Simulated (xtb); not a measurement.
F$_{5}$OSi$_{2}$, charge +1, singlet, at a GFN2-xTB geometry (a state made from the parent by changing its charge); xtb with GFN0-xTB.

The xtb input:
```
$ xtb mol.xyz --gfn 0 --chrg 1 --acc 0.0001 --json

# file mol.xyz
8

F      2.52606078    -1.37086300     0.02894850
Si     1.70176442    -0.09884788    -0.25710562
F      2.52661788     1.08525068    -0.80212720
O      0.18977951    -0.01893190    -0.02059400
Si    -1.49023487     0.08533980     0.22694552
F     -1.61934745     1.12209187     1.37565605
F     -1.90269883    -1.36080255     0.61210987
F     -2.02837124     0.56216390    -1.14936577
```

Output, abridged:

```
   ID    Z sym.   atoms
    1    9 F      1, 3, 6-8
    2   14 Si     2, 5
    3    8 O      4

           -------------------------------------------------
          |                Calculation Setup                |
           -------------------------------------------------

           -------------------------------------------------
          |                 G F N 0 - x T B                 |
           -------------------------------------------------

          ...................................................
          :                      SETUP                      :
          :.................................................:
          :  # basis functions                  44          :
          :  # atomic orbitals                  42          :
          :  # shells                           18          :
          :  # electrons                        48          :
          :  electronic temp.          300.0000000     K    :
          :  accuracy                    0.0001000          :
          :  -> integral cutoff          0.6500000E+02      :
          :  -> integral neglect         0.1000000E-11      :
          ...................................................

         :::::::::::::::::::::::::::::::::::::::::::::::::::::
         ::                     SUMMARY                     ::
         :::::::::::::::::::::::::::::::::::::::::::::::::::::
         :: total energy             -24.479985512703 Eh    ::
         :: gradient norm              0.125271612134 Eh/a0 ::
         :: HOMO-LUMO gap              4.357097151591 eV    ::
         ::.................................................::
         :: H0 energy                -25.869023557505 Eh    ::
         :: repulsion energy           0.206607578298 Eh    ::
         :: electrostat energy         1.184839897344 Eh    ::
         :: -> Gsolv                   0.000000000000 Eh    ::
         ::    -> Gsasa                0.000000000000 Eh    ::
         ::    -> Gshift               0.000000000000 Eh    ::
         :: dispersion energy         -0.002409428997 Eh    ::
         :: short-range corr.         -0.000000001843 Eh    ::
         :: add. restraining           0.000000000000 Eh    ::
         :: total charge               1.000000000000 e     ::
         :::::::::::::::::::::::::::::::::::::::::::::::::::::

           -------------------------------------------------
          |                Property Printout                |
           -------------------------------------------------

    * Orbital Energies and Occupations

         #    Occupation            Energy/Eh            Energy/eV
      -------------------------------------------------------------
         1        2.0000           -0.8527128             -23.2035
       ...           ...                  ...                  ...
        12        2.0000           -0.4593565             -12.4997
        13        2.0000           -0.4534281             -12.3384
        14        2.0000           -0.4486418             -12.2082
        15        2.0000           -0.4474431             -12.1755
        16        2.0000           -0.4471109             -12.1665
        17        2.0000           -0.4448610             -12.1053
        18        2.0000           -0.4428836             -12.0515
        19        2.0000           -0.4427068             -12.0467
        20        2.0000           -0.4422705             -12.0348
        21        2.0000           -0.4420508             -12.0288
        22        2.0000           -0.4415757             -12.0159
        23        2.0000           -0.4402675             -11.9803
        24        2.0000           -0.4360528             -11.8656 (HOMO)
        25                         -0.2759325              -7.5085 (LUMO)
        26                         -0.2170833              -5.9071
        27                         -0.1922025              -5.2301
        28                         -0.1469904              -3.9998
        29                         -0.1371042              -3.7308
        30                         -0.1070044              -2.9117
        31                         -0.0952464              -2.5918
        32                         -0.0217771              -0.5926
        33                          0.0262853               0.7153
        34                          0.0581707               1.5829
        35                          0.0684546               1.8627
       ...                                ...                  ...
        42                          0.9138343              24.8667
      -------------------------------------------------------------
                  HL-Gap            0.1601204 Eh            4.3571 eV
             Fermi-level            0.0000000 Eh            0.0000 eV

     #   Z          covCN         q      C6AA      α(0)
     1   9 F        0.706    -0.139    10.684     3.766
     2  14 Si       2.221     1.041   180.197    28.086
     3   9 F        0.706    -0.139    10.687     3.767
     4   8 O        1.538    -0.408    20.952     6.186
     5  14 Si       2.922     1.053   172.089    28.028
     6   9 F        0.706    -0.136    10.651     3.760
     7   9 F        0.706    -0.135    10.646     3.760
     8   9 F        0.706    -0.136    10.652     3.761

 Mol. C6AA /au·bohr⁶  :       2106.823498
 Mol. C8AA /au·bohr⁸  :      92609.462437
 Mol. α(0) /au        :         81.113705

Wiberg/Mayer (AO) data.
largest (>0.10) Wiberg bond orders for each atom

 ---------------------------------------------------------------------------
     #   Z sym  total        # sym  WBO       # sym  WBO       # sym  WBO
 ---------------------------------------------------------------------------
     1   9 F    1.226 --     2 Si   1.177
     2  14 Si   3.814 --     4 O    1.413     1 F    1.177     3 F    1.176
     3   9 F    1.225 --     2 Si   1.176
     4   8 O    2.369 --     2 Si   1.413     5 Si   0.863
     5  14 Si   4.101 --     6 F    1.065     7 F    1.065     8 F    1.064
                             4 O    0.863
     6   9 F    1.118 --     5 Si   1.065
     7   9 F    1.117 --     5 Si   1.065
     8   9 F    1.118 --     5 Si   1.064
 ---------------------------------------------------------------------------

Topologies differ in total number of bonds
Writing topology from bond orders to xtbtopo.mol

 dipole moment from electron density (au)
     X       Y       Z
   1.7691  -0.1038  -0.2614  total (Debye):    4.553

           -------------------------------------------------
          | TOTAL ENERGY              -24.479985512703 Eh   |
          | GRADIENT NORM               0.125271612134 Eh/α |
          | HOMO-LUMO GAP               4.357097151591 eV   |
           -------------------------------------------------

normal termination of xtb
```
